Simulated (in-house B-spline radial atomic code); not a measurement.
Pu⁶⁺: [Ar] 3d10 4s2 (4p1/2)1 (4p3/2)4 4d10 4f14 5s2 5p6 5d10 5f3 6s2 6p6 (with a hole in an inner shell)

All numbers are computed (Dirac-Hartree-Fock, average of the jj configuration; Fermi nucleus of rms radius 5.8948 fm) with a radial B-spline atomic code at the basis-set limit, not measured.

Effective charges: Z_r = [3n² - l(l+1)]/(2<r>) from the radius, Z_e = n√(-2ε) from the energy, and Slater's rules. Values are occupation-weighted means over j. An effective charge above Z reflects the relativistic contraction of the inner shells.

| shell | electrons | ε (eV) | <r> (bohr) | Z_r | Z_e | Slater |
| --- | --- | --- | --- | --- | --- | --- |
| 1s | 2 | -122820 | 0.01323 | 113.41 | 95.01 | 93.70 |
| 2s | 2 | -23420 | 0.05467 | 109.75 | 82.98 | 89.85 |
| 2p | 6 | -19735 | 0.05117 | 97.72 | 76.17 | 89.85 |
| 3s | 2 | -6125.8 | 0.1423 | 94.87 | 63.66 | 82.75 |
| 3p | 6 | -5077.2 | 0.1461 | 85.53 | 57.95 | 82.75 |
| 3d | 10 | -4027 | 0.1347 | 77.96 | 51.61 | 72.85 |
| 4s | 2 | -1698.7 | 0.3081 | 77.90 | 44.69 | 66.60 |
| 4p | 5 | -1314.7 | 0.3344 | 68.78 | 39.32 | 66.60 |
| 4d | 10 | -951.36 | 0.3432 | 61.18 | 33.45 | 55.85 |
| 4f | 14 | -560.06 | 0.3365 | 53.49 | 25.66 | 44.45 |
| 5s | 2 | -463.7 | 0.636 | 58.96 | 29.19 | 37.20 |
| 5p | 6 | -346.62 | 0.7063 | 51.68 | 25.24 | 37.20 |
| 5d | 10 | -207.61 | 0.8197 | 42.09 | 19.53 | 23.85 |
| 6s | 2 | -133.84 | 1.34 | 40.29 | 18.82 | 14.70 |
| 6p | 6 | -98.3 | 1.55 | 34.19 | 16.13 | 14.70 |
| 5f | 3 | -87.516 | 1.089 | 28.92 | 12.68 | 16.30 |

The least bound orbital is 5f7/2 at -86.93 eV, while the most diffuse is 6p3/2 (<r> = 1.604 bohr against 1.096 bohr): energy order and size order differ. The part-filled 4p shell lies below the filled 6p shell in orbital energy.

For the 1s electron the small component carries 13.4 % of the norm, the zero-frequency Breit interaction raises the level by 549.5 eV, self-energy by 382.3 eV, and vacuum polarisation lowers it by 98.32 eV.

The run behind this took 2.8 s on one thread (processor not recorded).
